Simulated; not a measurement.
Consider the formal exchange of groups at a C–B bond: `BCCO` + `[GaH3]` → `OC[CH2][GaH2]` + BH₃.

Calculated with an electronic-structure code (gas phase, PBE0-D4/def2-TZVP geometries, no zero-point term in ΔE). CCSD(T)/CBS adds triple-zeta CCSD(T) − MP2 to the extrapolated MP2 energy (def2 sets, frozen cores). This one scheme is used for every species. Functionals use def2-TZVPP. B3LYP here is the variant with VWN-RPA as its local correlation; programs differ in this. HSE06 is defined as in plane-wave codes. For Ga outer-core shells are correlated without core-valence functions, which leaves a few kJ/mol of doubt a bond. Scalar relativity is left out up to krypton. Each species was taken in one conformer, which may not be the lowest. Close contacts that the SMILES don't draw, and that count in the energies: Ga···O 2.21 Å in `OC[CH2][GaH2]`.

| level | ΔE (kJ/mol) | difference from CCSD(T)/CBS |
| --- | --- | --- |
| LDA (SPW92) | 1.0 | 15.6 |
| PBE-D4 | 0.7 | 15.3 |
| revPBE-D4 | -0.2 | 14.4 |
| BLYP-D4 | -2.2 | 12.4 |
| r2SCAN-D4 | -4.5 | 10.1 |
| B97M-V | 7.1 | 21.7 |
| PBE0-D4 | -0.8 | 13.8 |
| B3LYP-D4 | -2.7 | 11.9 |
| r2SCANh-D4 | -4.4 | 10.2 |
| HSE06-D4 | -0.6 | 14.0 |
| BHLYP-D4 | -5.1 | 9.5 |
| CAM-B3LYP-D4 | -2.0 | 12.6 |
| ωB97X-V | -5.0 | 9.6 |
| ωB97M-V | -5.4 | 9.2 |
| PBE | 4.8 | 19.4 |
| revPBE | 7.7 | 22.3 |
| BLYP | 6.1 | 20.7 |
| r2SCAN | -3.7 | 10.9 |
| PBE0 | 2.6 | 17.2 |
| B3LYP | 4.1 | 18.7 |
| r2SCANh | -3.5 | 11.1 |
| r2SCAN0 | -3.3 | 11.3 |
| HSE06 | 2.8 | 17.4 |
| BHLYP | 1.7 | 16.3 |
| CAM-B3LYP | 1.7 | 16.3 |
| LC-ωPBE | -0.9 | 13.7 |
| RPA@PBE/def2-TZVPP | -18.7 | -4.1 |
| MP2/def2-SVP | -15.4 | -0.8 |
| CCSD/def2-SVP | -9.7 | 4.9 |
| HF/def2-TZVPP | 3.9 | 18.5 |
| MP2/def2-TZVPP | -20.0 | -5.4 |
| SCS-MP2/def2-TZVPP | -17.1 | -2.5 |
| CCSD/def2-TZVPP | -12.7 | 1.9 |
| CCSD(T)/def2-TZVPP | -15.7 | -1.1 |
| HF/def2-QZVPP | 6.4 | 21.0 |
| MP2/def2-QZVPP | -18.6 | -4.0 |
| SCS-MP2/def2-QZVPP | -15.1 | -0.5 |
| HF/CBS(def2) | 6.7 | 21.3 |
| MP2/CBS(def2) | -19.0 | -4.4 |
| CCSD/CBS(def2) | -11.6 | 3.0 |
| CCSD(T)/CBS | -14.6 | 0 |

Largest T1 diagnostic among the species: 0.013.

From BLYP to BHLYP (50 % exact exchange), in def2-TZVPP and without D4, ΔE moves by −4.5 kJ/mol. In def2-TZVPP, CCSD(T) changes the Hartree–Fock value by −19.6 kJ/mol (the triples alone add −3.0 kJ/mol) and MP2 changes it by −23.9 kJ/mol. The D4 term adds −6.8 kJ/mol with B3LYP and −3.5 kJ/mol with PBE0; it sums over pairs of atoms, weighted by their polarisabilities, and B3LYP, whose exchange is more repulsive, gets the larger term.

CCSD(T)/CBS has its own doubt, a few kJ/mol and more with outer-core shells, so smaller differences from it don't rank the levels.

Wall-clock times of runs on species here (4 to 11 atoms): HSE06-D4/def2-TZVPP single point (2 runs), 0.45 to 1 s each on 2 threads; PBE-D4/def2-TZVPP single point (4 runs), 0.65 to 1.6 s each on 2 to 4 threads; LC-wPBE/def2-TZVPP single point (2 runs), 1.6 to 1.9 s each on 2 to 4 threads; r2SCANh-D4/def2-TZVPP single point (4 runs), 0.75 to 2.9 s each on 2 to 4 threads; PBE0-D4/def2-TZVP relaxation (4 runs), 2 to 27 s each on 2 to 4 threads; PBE0-D4/def2-TZVP vibrational analysis (4 runs), 3.5 s to 1.8 min each on 2 to 4 threads. They ran on Intel Xeon 6975P-C or Intel Xeon Platinum 8488C (where recorded). Some hosts were shared, so the times are rough. The program was a development build.
